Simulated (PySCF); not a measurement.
F, charge -1, singlet; M062X/aug-cc-pVDZ, IEF-PCM(dichloromethane) run with PySCF.

The PySCF input:
```python
from pyscf import gto, scf, dft, solvent

mol = gto.Mole()
mol.atom = '''
    F     0.00000000    0.00000000    0.00000000
'''
mol.basis = 'aug-cc-pvdz'
mol.charge = -1
mol.verbose = 4
mol.build()

mf = dft.RKS(mol)
mf.xc = 'm062x'
mf = mf.PCM()
mf.with_solvent.method = 'IEF-PCM'
mf.with_solvent.eps = 8.93
mf.with_solvent.vdw_scale = 1.1
mf.kernel()
mf.analyze()
```

Task: Predict the main parts of the log of this PySCF run.

Result: 
```
PySCF version 2.14.0

[INPUT] verbose = 4
[INPUT] num. atoms = 1
[INPUT] num. electrons = 10
[INPUT] charge = -1
[INPUT] spin (= nelec alpha-beta = 2S) = 0
[INPUT] symmetry False subgroup None
[INPUT] Mole.unit = angstrom
[INPUT] Symbol           X                Y                Z      unit          X                Y                Z       unit  Magmom
[...]
nuclear repulsion = 0
number of shells = 8
number of NR pGTOs = 35
number of NR cGTOs = 23
basis = aug-cc-pvdz
ecp = {}

******** <class 'pyscf.solvent._attach_solvent.PCMRKS'> ********
method = PCMRKS
initial guess = minao
damping factor = 0
level_shift factor = 0
DIIS = <class 'pyscf.scf.diis.CDIIS'>
diis_start_cycle = 1
diis_space = 8
diis_damp = 0
SCF conv_tol = 1e-09
SCF conv_tol_grad = None
SCF max_cycles = 50
direct_scf = True
direct_scf_tol = 1e-13
XC library pyscf.dft.libxc version 7.1.2
    S. Lehtola, C. Steigemann, M. J. T. Oliveira, and M. A. L. Marques,  SoftwareX 7, 1–5 (2018)
XC functionals = m062x
    Y. Zhao and D. G. Truhlar,  Theor. Chem. Acc. 120, 215 (2008)
    Y. Zhao and D. G. Truhlar,  Theor. Chem. Acc. 120, 215 (2008)
radial grids:
    Treutler-Ahlrichs [JCP 102, 346 (1995); DOI:10.1063/1.469408] (M4) radial grids

becke partition: Becke, JCP 88, 2547 (1988); DOI:10.1063/1.454033
pruning grids: <function nwchem_prune>
grids dens level: 3
symmetrized grids: False
atomic radii adjust function: <function treutler_atomic_radii_adjust>
small_rho_cutoff = 0
******** <class 'pyscf.solvent.pcm.PCM'> (In testing) ********

WARN: PCM is an experimental feature. It is still in testing.
Features and APIs may be changed in the future.

lebedev_order = 29 (302 grids per sphere)
eps = 8.93
frozen = False
Set gradient conv threshold to 3.16228e-05
Initial guess from minao.
tot grids = 14264
PCM E_diel = -2.55020517123699e-05
Solvent Energy = -2.55020517123699e-05
init E= -99.5346814301625
[...]
PCM E_diel = -0.141974793676973
Solvent Energy = -0.141974793676973
cycle= 1 E= -99.8516345189317  delta_E= -0.317  |g|= 0.738  |ddm|= 0.389
[...]
PCM E_diel = -0.113674783007938
Solvent Energy = -0.113674783007938
cycle= 2 E= -99.6939053203479  delta_E= 0.158  |g|= 1.23  |ddm|= 1.08
[...]
PCM E_diel = -0.133747828123422
Solvent Energy = -0.133747828123422
cycle= 3 E= -99.9560457320318  delta_E= -0.262  |g|= 0.00719  |ddm|= 0.641
[...]
PCM E_diel = -0.133946457991946
Solvent Energy = -0.133946457991946
cycle= 4 E= -99.9560552539007  delta_E= -9.52e-06  |g|= 0.00255  |ddm|= 0.00864
[...]
PCM E_diel = -0.133939991568179
Solvent Energy = -0.133939991568179
cycle= 5 E= -99.9560562004959  delta_E= -9.47e-07  |g|= 0.000435  |ddm|= 0.000952
[...]
PCM E_diel = -0.133936981734893
Solvent Energy = -0.133936981734893
cycle= 6 E= -99.9560562300018  delta_E= -2.95e-08  |g|= 3.29e-06  |ddm|= 0.000195
[...]
PCM E_diel = -0.133936947561542
Solvent Energy = -0.133936947561542
cycle= 7 E= -99.9560562300042  delta_E= -2.36e-12  |g|= 4.74e-07  |ddm|= 3.06e-06
[...]
PCM E_diel = -0.133936963753969
Solvent Energy = -0.133936963753969
Extra cycle  E= -99.9560562300041  delta_E= 4.26e-14  |g|= 6.87e-07  |ddm|= 6.75e-07
converged SCF energy = -99.9560562300041
**** SCF Summaries ****
Total Energy =                         -99.956056230004123
Nuclear Repulsion Energy =               0.000000000000000
One-electron Energy =                 -143.876219922327266
Two-electron Energy =                   44.054100656077111
Two-electron Coulomb Energy =           54.701343147700115
DFT Exchange-Correlation Energy =      -10.647242491623008
HOMO-LUMO gap [eV] =                    14.701810612398010
**** MO energy ****
[...]
 ** Mulliken pop on meta-lowdin orthogonal AOs  **
 ** Mulliken pop  **
[...]
 ** Mulliken atomic charges  **
charge of    0F =     -1.00000

WARN: System has nonzero charge -1; the dipole moment is origin-dependent.
Location of origin: [0. 0. 0.]

Dipole moment(X, Y, Z, Debye):  0.00000,  0.00000,  0.00000
```
